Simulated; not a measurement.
Ideal-gas functions of BGaH4SSe (`[SH][GaH][BH][SeH]`) at 800 K and 1 bar, from a frequency run at PBE0-D4/def2-TZVP.

Molar mass 195.59 g/mol, point group C1 (symmetry number 1), electronic degeneracy 1, moments of inertia 107.342, 668.794, 751.277 u Å². Harmonic wavenumbers (cm⁻¹, unscaled): 24, 99, 124, 288, 382, 399, 448, 490, 579, 697, 729, 734, 762, 973, 1967, 2402, 2643, 2718.

Use S(trans) = R[1.5 ln M + 2.5 ln T − 1.1517]; rotational temperatures θ = 24.2544 K / I; S(rot) = R[ln(√π/σ · √(T³/θAθBθC)) + 1.5]; for each mode x = 1.438777 ν̃/T, S = R[x/(eˣ − 1) − ln(1 − e⁻ˣ)] and H = RT x/(eˣ − 1); 1 cm⁻¹ = 0.0119627 kJ/mol; R = 8.31446 J/(mol·K).

By hand: the entropy, in J/(mol·K).

Translation 195.2. Rotation: θ = 0.226, 0.0363, 0.0323 K, giving 134.8. Vibration, mode by mode: 34.45, 22.67, 20.81, 13.88, 11.60, 11.25, 10.33, 9.63, 8.34, 6.96, 6.63, 6.58, 6.32, 4.65, 1.13, 0.60, 0.42, 0.37, in all 176.6. Electronic 0.0. Sum 506.6 J/(mol·K).

By hand: H − E and G − E in kJ/mol, counted from the electronic energy.

Zero-point energy ½ × 16458 × 0.0119627 = 98.4; thermal vibration 61.9; translation, rotation and pV give 4 RT = 26.6. H − E = 186.9 kJ/mol, and G − E = 186.9 − 800 × 506.6/1000 = -218.4 kJ/mol.

Vibration gives 35 % of the entropy, 77.9 J/(mol·K) of it from the modes under 150 cm⁻¹: soft modes count most, and the harmonic formula is weakest for them. The sum counts one conformer and one mirror image; others add a mixing term.

Wall-clock times of runs on this molecule (8 atoms): PBE0-D4/def2-TZVP relaxation, 77 s; PBE0-D4/def2-TZVP vibrational analysis, 2.6 min. They ran on 4 threads of Arm Neoverse V2. The hosts were shared, and the program was a development build.
